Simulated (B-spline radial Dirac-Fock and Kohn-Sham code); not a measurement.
**Core and valence levels of Po⁴⁶⁺**

System: the Po⁴⁶⁺ ion in the configuration [Kr] 4d2; nuclear rms radius 5.5628 fm (A = 209).

Input file task.json (cfg lists n, l and occupation; rrms is the nuclear radius in fm):

```json
{"items": [{
  "Z": 84,
  "q": 46,
  "cfg": [[1, 0, 2], [2, 0, 2], [2, 1, 6], [3, 0, 2], [3, 1, 6], [3, 2, 10], [4, 0, 2], [4, 1, 6], [4, 2, 2]],
  "A": 209,
  "rrms": 5.5628,
  "do": ["binding"]
}]}
```

Launch: `python xray_run.py task.json out`

Level of theory: Dirac-Fock ΔSCF + Breit + QED; a B-spline atomic structure program. Electron correlation is not included. Energies are counted from the vacuum level.

All terms are in eV, carry their sign (relaxation lowers the binding energy) and add up to the binding energy; ⟨r⟩ is the mean radius of the orbital in the initial state.

```tsv
subshell	−ε (Koopmans)	relaxation	Gaunt	retardation	self-energy	vacuum polarisation	binding energy	⟨r⟩ (bohr)
K	96016.8	-63.36	-390.58	37.40	-238.38	52.54	95414.4	0.016
L1	19348.2	-25.83	-46.38	3.58	-36.79	7.70	19250.5	0.065
L2	18658.6	-30.70	-77.33	7.81	-1.75	0.61	18557.2	0.053
L3	16196.5	-26.46	-51.46	11.46	-3.14	-0.25	16126.6	0.062
M1	6416.4	-6.40	-9.77	0.79	-8.81	1.81	6394.0	0.166
M2	6111.8	-7.29	-16.03	1.45	-0.62	0.16	6089.5	0.157
M3	5535.3	-6.07	-10.52	2.44	-0.84	-0.08	5520.2	0.172
M4	5050.6	-8.06	-7.39	0.71	0.61	-0.09	5036.4	0.149
M5	4929.4	-7.54	-5.31	0.77	0.29	-0.08	4917.6	0.154
N1	2941.9	-0.91	-3.15	0.32	-2.79	0.58	2935.9	0.337
N2	2798.8	-1.03	-4.99	0.51	-0.19	0.05	2793.2	0.333
N3	2615.4	-0.85	-3.30	0.85	-0.26	-0.03	2611.8	0.356
N4,5	2392.4	-0.93	-1.79	0.32	0.12	-0.03	2390.1	0.350
```

For the deepest level, K (1s), the Breit terms make up -0.370 % of the binding energy, QED -0.195 % and orbital relaxation -0.066 %.

Going to the tabulated ground configuration of the next ion removes an electron from N4,5 (4d), computed at 2390.1 eV. NIST lists 2414 ± 4 eV as the ionisation energy of this species (theoretical), +23.88 eV from the computed value. Where a p, d or f shell is open in either ion the computed value averages over both j values and all terms, while the table refers to the lowest levels; that difference holds spin-orbit splitting (largest in heavy or highly charged ions), term energies where several electrons share open shells, and correlation, and it can reach 10 % or more.
